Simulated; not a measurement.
`C=NB(C)F` + H–F → `C=NB(F)F` + CH₄ at 700 K and 1 bar (ligand exchange at a B–C bond).

Isolated molecules relaxed with PBE0-D4/def2-TZVP; ΔE leaves out vibrations. CBS: MP2 limit from def2 TZ/QZ plus the TZ coupled-cluster correction, frozen cores. This one scheme is used for every species. Each species was taken in one conformer, which may not be the lowest.

```csv
species,CCSD(T)/CBS energy (Eh),H − E (kJ/mol),S (J/(mol·K))
`C=NB(C)F`,-258.47400,264.5,431.3
H–F,-100.39570,45.2,198.5
`C=NB(F)F`,-318.45710,161.8,384.8
CH₄,-40.46206,145.9,224.0
```

H − E and S are ideal-gas, rigid-rotor, harmonic terms from PBE0-D4/def2-TZVP, for one conformer and one mirror image of each species. 1 Eh = 2625.50 kJ/mol, R = 8.31446 J/(mol·K).

Q: By hand: ΔE, ΔH, ΔS and ΔG.

A: ΔE = (-318.45710) + (-40.46206) − (-258.47400) − (-100.39570) = -0.04946 Eh = -129.9 kJ/mol. Δ(H − E) = 161.8 + 145.9 − 264.5 − 45.2 = -2.0, so ΔH = -131.9 kJ/mol. ΔS = 384.8 + 224.0 − 431.3 − 198.5 = -21.0 J/(mol·K). ΔG = -131.9 − 700 × (-21.0)/1000 = -117.2 kJ/mol.

Q: By hand: the equilibrium constant, and the temperature at which ΔG would vanish if ΔH and ΔS stayed fixed.

A: log₁₀ K = −ΔG/(RT ln 10) = 8.7. ΔG = 0 at ΔH/ΔS = 6281 K, far beyond where these terms or the molecules hold.

ΔH outweighs TΔS. A doubt of 5 kJ/mol in ΔE shifts log₁₀ K by 0.4 here. Other conformers and mirror images would add mixing entropy, several J/(mol·K) or more a flexible species. These are equilibria of isolated gas molecules and say nothing of rates. Largest T1 diagnostic: 0.013 (customary marks: 0.02 for closed shells, 0.045 for open ones).

Wall-clock times of runs on species here (2 to 10 atoms): PBE0-D4/def2-TZVP relaxation (4 runs), 0.76 to 67 s each; PBE0-D4/def2-TZVP vibrational analysis (4 runs), 1.2 s to 2.3 min each. They ran on 2 threads of AMD EPYC 7B13 or Arm Neoverse V2 (where recorded). Some hosts were shared, so the times are rough. The program was a development build.
